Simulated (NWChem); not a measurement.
|  | SMILES | formula | geometry optimised at |
|---|---|---|---|
| A | [SiH3]/C=C\Cl | C2H5ClSi | PBE0/def2-SVP |
| B | [F][W]([F])([F])([F])([F])[F] | WF6 | PBE0/def2-SVP |
| C | O=C[SiH2][SiH3] | CH6OSi2 | PBE0/def2-SVP |
| D | C#C[SiH3] | C2H4Si | PBE0/def2-SVP |

**Question.** Rank by dipole moment, lowest first, as NWChem gives it at r2SCAN/def2-SVP; def2 core potentials past Kr. Flexible species stand in one conformer each, which need not be the lowest.

**Answer.** B (0.00 D), D (0.43 D), A (1.35 D), C (1.97 D)
